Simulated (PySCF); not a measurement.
Members of one family of related compounds. Theory: PySCF 2.14.0, density-fitted response routines, TDDFT CAM-B3LYP/def2-SVPD, vertical, gas phase, core orbitals frozen in the response. Geometries: PBE0-D3(BJ)/def2-SVP; one conformer of each isolated species. Triplets are in the Tamm–Dancoff approximation. Relativistic effects are left out although some hold elements past zinc.

Question: Rank by computed HOMO–LUMO gap, lowest first.
A. `B1CCC[C@@H](C2CC2)C1`
B. `C=C(C)[C@H]1CBCCC1`
C. `[SiH3]N([SiH3])[C@@H]1CBCCC1`
D. `Br[C@@H]1CBCCC1`

Answer: C (8.38 eV), B (8.66 eV), D (9.04 eV), A (9.47 eV).

| SMILES | gap (eV) | S1 (eV) | LUMO (eV) | T1 (eV) | first f ≥ 0.01 (nm) | S1 mainly |
| --- | --- | --- | --- | --- | --- | --- |
| [SiH3]N([SiH3])[C@@H]1CBCCC1 | 8.38 | 5.61 | 0.22 | 5.30 | 188 | H→L (70%) |
| C=C(C)[C@H]1CBCCC1 | 8.66 | 5.82 | 0.35 | 4.33 | 187 | H-1→L (74%) |
| Br[C@@H]1CBCCC1 | 9.04 | 5.85 | 0.01 | 5.36 | 164 | H-2→L (56%) |
| B1CCC[C@@H](C2CC2)C1 | 9.47 | 5.81 | 0.42 | 5.33 | 160 | H-1→L (41%) |

H and L stand for HOMO and LUMO.

- `[SiH3]N([SiH3])[C@@H]1CBCCC1`: Löwdin shares by element: HOMO nitrogen 48%, silicon 16%, carbon 6% or more (atoms not listed hold the other 30%); LUMO boron 46%, carbon 23% or more, hydrogen 8% or more (atoms not listed hold the other 22%).
- `C=C(C)[C@H]1CBCCC1`: Löwdin shares by element: HOMO carbon 80% or more (atoms not listed hold the other 20%); LUMO boron 46%, carbon 24% or more, hydrogen 8% or more (atoms not listed hold the other 22%).
- `Br[C@@H]1CBCCC1`: Löwdin shares by element: HOMO bromine 78%, carbon 14% or more; LUMO boron 44%, carbon 23% or more, hydrogen 8% or more (atoms not listed hold the other 24%).
- `B1CCC[C@@H](C2CC2)C1`: Löwdin shares by element: HOMO carbon 50% or more (atoms not listed hold the other 50%); LUMO boron 47%, carbon 24% or more, hydrogen 9% or more (atoms not listed hold the other 21%).


Cost: 4 timed runs behind this (TDDFT CAM-B3LYP/def2-SVPD; inputs of 17 to 25 atoms) took 4.3 to 8.4 min of wall time each, on one thread of Arm Neoverse V1 or Arm Neoverse V2. The hosts were shared with other jobs.
